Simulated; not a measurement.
Reactions of CH4CdOS (`C[S][Cd][OH]`).

Program: an electronic-structure code. Geometries: PBE0-D4/def2-TZVP. ΔE: electronic, gas phase. CCSD(T)/CBS adds triple-zeta CCSD(T) − MP2 to the extrapolated MP2 energy (def2 sets, frozen cores). This one scheme is used for every species. DFT in def2-TZVPP. B3LYP here is the variant with VWN-RPA as its local correlation; programs differ in this. Elements past krypton have def2 core potentials. For Cd, Ge, Mo, Te outer-core shells are correlated without core-valence functions, which leaves a few kJ/mol of doubt a bond. Scalar relativity is left out up to krypton. One conformer a species, not always the lowest.

| reaction | CCSD(T)/CBS(def2) (eV) |
| --- | --- |
| `C[S][Cd][OH]` + `C[S][GeH]([NH2])[F]` → `C[S][Cd][S]C` + `[NH2][GeH]([OH])[F]` | -0.71 |
| `C[S][Cd][OH]` + `NB(O)[TeH]` → `C[S][Cd][NH2]` + `OB(O)[TeH]` | -0.03 |
| `C[S][Cd][OH]` + `[CH3][Al]([OH])[OH]` → `C[O][Al]([CH3])[OH]` + `[OH][Cd][SH]` | 0.37 |
| `C[S][Cd][OH]` + `OC1(F)C=C1` → `COC1(F)C=C1` + `[OH][Cd][SH]` | 0.18 |
| `C[S][Cd][OH]` + `C[N](C)[Mo](=[O])(=[O])[F]` → `C[S][Cd][N](C)C` + `[O]=[Mo](=[O])([OH])[F]` | 0.43 |
| `C[S][Cd][OH]` + `O[SiH3]` → `[OH][Cd][O][SiH3]` + CH₃SH | ? |
| `C[S][Cd][OH]` + `COC(C)(C)C` → `C[O][Cd][OH]` + `CSC(C)(C)C` | ? |
| `C[S][Cd][OH]` + `Cl[Si]Cl` → `[OH][Cd][Cl]` + `CS[Si]Cl` | -0.16 |

**Question.** Fill in the missing values. (Estimate.)

**Answer.** Computed: `C[S][Cd][OH]` + `O[SiH3]` → `[OH][Cd][O][SiH3]` + CH₃SH: +0.57 eV; `C[S][Cd][OH]` + `COC(C)(C)C` → `C[O][Cd][OH]` + `CSC(C)(C)C`: +0.66 eV.

Largest T1 diagnostic: 0.025, for `[O]=[Mo](=[O])([OH])[F]`.

Wall times of runs on species here (3 to 18 atoms): PBE0-D4/def2-TZVPP single point (24 runs), 0.35 to 16 s each on 2 to 4 threads, plus one NVIDIA H100 GPU for 5 of the runs; PBE0-D4/def2-TZVP vibrational analysis (19 runs), 7.5 s to 2.5 min each on 2 to 4 threads, plus one NVIDIA H100 GPU for 2 of the runs. They ran on various AMD EPYC, Arm Neoverse and Intel Xeon processors (where recorded). Some hosts and some GPUs were shared, so the times are rough. The program was a development build.
